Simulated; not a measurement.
Nd III, configuration [Kr] 4d10 4f5 5s1 5p6 (not the ground configuration). Calculated with a radial shooting solver on a logarithmic mesh with Libxc functionals: non-relativistic Kohn-Sham, PBE, spin-polarised, spherical densities, point nucleus; open shells are filled with parallel spins first (spin-orbit coupling, left out, can overturn this in heavy ions); relativity is left out, which matters for an element this heavy.

Normalised radial functions P(r) = r R(r), r in bohr:

r         5s down
0.003418   0.0716
0.004522   0.0882
0.005984   0.1060
0.007917   0.1228
0.01048    0.1349
0.01386    0.1365
0.01834    0.1198
0.02426    0.0765
0.03211    0.0024
0.04282   -0.0983
0.05666   -0.1908
0.07497   -0.2256
0.09919   -0.1472
0.1312     0.0511
0.1736     0.2692
0.2298     0.3162
0.304      0.0676
0.4022    -0.3293
0.5365    -0.4852
0.7098    -0.1417
0.9392     0.4699
1.243      0.8892
1.644      0.8794
2.176      0.5654
2.879      0.2392
3.809      0.0634
5.039      0.0093

5s down (empty): eigenvalue -46.396 eV, 4 radial nodes at r = 0.0323, 0.123, 0.319, 0.760 bohr, <r> = 1.58 bohr, 90 % of the charge inside 2.28 bohr.

Cost: the calculation behind this needed 0.23 s (wall time) on one thread (processor not recorded).
